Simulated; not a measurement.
Question: All-electron atom: Lr67+ in [Kr]. Calculated with a radial shooting solver on a logarithmic mesh with Libxc functionals: scalar-relativistic Kohn-Sham, exchange-only LDA, spin-polarised, spherical densities, point nucleus. Some entries of the table are withheld. Estimate them.

orbital,occ.,eigenvalue (eV),<r^2> (bohr^2),r(max) (bohr)
1s,2,-158499.7,0.0001857,0.006458
2s,2,(1),(2),0.04003
2p,6,-28066.62,0.002633,0.03565
3s,2,-11954.93,0.01715,0.1138
3p,6,-10214.49,0.01923,0.1194
3d,10,-9032.054,0.01598,0.09779
4s,2,-5732.228,0.06708,0.2412
4p,6,-5090.884,0.07670,0.2585
4d,0,(3),0.07589,0.2534
5s,0,-3346.169,(4),0.4266

Answer: 
(1) 2s eigenvalue (eV): -34422.92
(2) 2s <r^2> (bohr^2): 0.002728
(3) 4d eigenvalue (eV): -4620.170
(4) 5s <r^2> (bohr^2): 0.1900

The calculation behind this took 0.21 s of wall time on one thread (processor not recorded).
